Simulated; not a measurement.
Program: an electronic-structure code. Geometries: PBE0-D4/def2-TZVP. ΔE: electronic, gas phase. CCSD(T)/CBS adds triple-zeta CCSD(T) − MP2 to the extrapolated MP2 energy (def2 sets, frozen cores). DFT in def2-TZVPP. B3LYP here is the variant with VWN-RPA as its local correlation; programs differ in this. For Se outer-core shells are correlated without core-valence functions, which leaves a few kJ/mol of doubt a bond. Scalar relativity is left out up to krypton. One conformer a species, not always the lowest.

Reaction (cleavage of the Si–Si bond): `[AlH2][SiH]([SiH3])[SiH3]` + `NC(Cl)=[Se]` → `[SiH3]NC(Cl)=[Se]` + `[AlH2][SiH2][SiH3]`

| level | ΔE (kJ/mol) | difference from CCSD(T)/CBS |
| --- | --- | --- |
| PBE-D4 | -10.7 | 19.7 |
| r2SCAN-D4 | -20.5 | 9.9 |
| B3LYP-D4 | -28.2 | 2.2 |
| ωB97X-V | -26.7 | 3.7 |
| PBE | -10.7 | 19.7 |
| r2SCAN | -20.6 | 9.8 |
| PBE0 | -13.9 | 16.5 |
| MP2/def2-TZVPP | -36.7 | -6.3 |
| SCS-MP2/def2-TZVPP | -40.1 | -9.7 |
| CCSD/def2-TZVPP | -32.5 | -2.1 |
| CCSD(T)/def2-TZVPP | -31.3 | -0.9 |
| HF/def2-QZVPP | -41.9 | -11.5 |
| SCS-MP2/def2-QZVPP | -39.9 | -9.5 |
| HF/CBS(def2) | -42.0 | -11.6 |
| MP2/CBS(def2) | -35.8 | -5.4 |
| CCSD/CBS(def2) | -31.6 | -1.2 |
| CCSD(T)/CBS | -30.4 | 0 |

Largest T1 diagnostic among the species: 0.016.

From PBE to PBE0 (25 % exact exchange), in def2-TZVPP and without D4, ΔE moves by −3.2 kJ/mol. In def2-TZVPP, CCSD(T) changes the Hartree–Fock value by +9.4 kJ/mol (the triples alone add +1.2 kJ/mol) and MP2 changes it by +3.9 kJ/mol.

CCSD(T)/CBS has its own doubt, a few kJ/mol and more with outer-core shells, so smaller differences from it don't rank the levels.

Wall-clock times of runs on species here (6 to 13 atoms): PBE-D4/def2-TZVPP single point (4 runs), 2.2 to 3.6 s each; B3LYP-D4/def2-TZVPP single point (4 runs), 4.1 to 8 s each; MP2/def2-QZVPP single point (4 runs), 16 to 34 s each; PBE0-D4/def2-TZVP vibrational analysis (3 runs), 84 s to 2.8 min each. They ran on 2 to 4 threads of various AMD EPYC, Arm Neoverse and Intel Xeon processors (where recorded). Some hosts were shared, and the program was a development build.
